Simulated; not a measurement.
Lv0.3+, configuration [Kr] 4d(3/2: 4, 5/2: 5.7) 4f14 5s2 5p6 5d10 5f14 6s2 6p6 6d10 7s2 7p4 (fractional occupations, a model configuration). Calculated with a radial shooting solver on a logarithmic mesh with Libxc functionals: Dirac Kohn-Sham, LDA (Slater exchange, Perdew-Wang correlation), spin-unpolarised, spherical densities, finite nucleus; open shells fill j = l - 1/2 first; Fermi nuclear charge, rms radius 6.12 fm (estimated from 0.836 A^(1/3) + 0.57 fm).

Normalised radial functions P(r) = r R(r) (large component), r in bohr:

```
   r/bohr * 6d5/2 (the largest magnitude, 0.963, reaches the edge; | marks zero)
 0.001131                             *
 0.001571                             *
 0.002163                             *
 0.002979                             *
 0.004102                             *
 0.005649                             *
  0.00778                             *
  0.01071                             *
  0.01475                             |*
  0.02048                             | *
  0.02821                             |  *
  0.03884                             |    *
  0.05349                             |      *
  0.07367                             |      *
   0.1014                             |  *
   0.1397                        *    |
   0.1924                   *         |
   0.2671                         *   |
   0.3678                             |         *
   0.5065                             |            *
   0.6975                          *  |
   0.9606       *                     |
    1.323  *                          |
    1.822          *                  |
    2.509                    *        |
    3.483                           * |
    4.796                             *
    6.605                             *
    9.096                             *
```

6d5/2: eigenvalue -26.237 eV, 3 radial nodes at r = 0.116, 0.291, 0.669 bohr, <r> = 1.44 bohr, 90 % of the charge inside 2.12 bohr.

Cost: the calculation behind this needed 0.22 s on one thread (processor not recorded).
